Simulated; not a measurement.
Cd2+, configuration [Kr] 4d10 (the NIST ground configuration). All-electron calculation, scalar-relativistic Kohn-Sham, r2SCAN, spin-unpolarised, spherical densities, finite nucleus; meta-GGA in the generalised Kohn-Sham scheme; Fermi nuclear charge, rms radius 4.6087 fm. Program: a radial shooting solver on a logarithmic mesh with Libxc functionals.

Local quantities along the radius. ELF = 1/(1 + alpha^2) is the electron localisation function; alpha = (tau - tau_W)/tau_unif compares the Pauli kinetic energy density with that of the uniform gas. tau is taken from the large components.

r (bohr),ELF,alpha
0.002889,0.999,0.02564
0.003854,0.999,0.02875
0.005181,0.999,0.03414
0.00691,0.998,0.04312
0.009217,0.997,0.05918
0.01239,0.992,0.09145
0.01653,0.975,0.1593
0.02204,0.907,0.3196
0.02964,0.661,0.7166
0.03953,0.359,1.335
0.05272,0.351,1.361
0.07088,0.613,0.7945
0.09454,0.760,0.5624
0.1261,0.620,0.7824
0.1695,0.315,1.476
0.2261,0.490,1.021
0.3016,0.757,0.5663
0.4055,0.656,0.7246
0.5408,0.189,2.068
0.7213,0.503,0.9949
0.962,0.769,0.5480
1.293,0.643,0.7444
1.725,0.340,1.392
2.301,0.098,3.029
3.093,0.013,8.685
4.126,0.001,39.16
5.503,0.000,348.9

On this mesh the ELF has minima near r = 0.046, 0.17, 0.54 bohr, which separate the shells, and maxima near 0.095 (0.76), 0.35 (0.76), 0.96 (0.77).

Timing: the run behind this took 0.09 s of wall time on one thread (processor not recorded).
